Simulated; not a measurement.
Calculated with an electronic-structure code (gas phase, PBE0-D4/def2-TZVP geometries, no zero-point term in ΔE). CCSD(T)/CBS is the MP2 limit (def2-TZVPP, def2-QZVPP) plus CCSD(T) − MP2 in def2-TZVPP, frozen cores. Functionals use def2-TZVPP. One conformer a species, not always the lowest.

Consider the isomerisation: `C[C@H]1[SiH2][C@@H]1Cl` → `C=C([SiH3])CCl`.

```tsv
level	ΔE (kcal/mol)
ωB97M-V	-9.7
PBE	-6.9
SCS-MP2/def2-TZVPP	-12.0
HF/CBS(def2)	-18.4
```

(1) What does CCSD(T)/CBS give? (Best estimate.)

Largest T1 diagnostic among the species: 0.011.

Answers

(1) Computed: -11.3 kcal/mol. The listed levels differ from it by 1.6, 4.4, -0.7, -7.1 kcal/mol.

In def2-TZVPP, CCSD(T) changes the Hartree–Fock value by +6.7 kcal/mol (the triples alone add +0.3 kcal/mol) and MP2 changes it by +9.0 kcal/mol.

CCSD(T)/CBS has its own doubt, a few kJ/mol and more with outer-core shells, so smaller differences from it don't rank the levels.

Wall-clock times of runs on species here (12 atoms): PBE0-D4/def2-TZVPP single point (2 runs), 4.1 to 4.3 s each; PBE0-D4/def2-TZVP vibrational analysis, 11 min. They ran on 4 threads of AMD EPYC 7R43 (where recorded). Some hosts were shared, so the times are rough. The program was a development build.
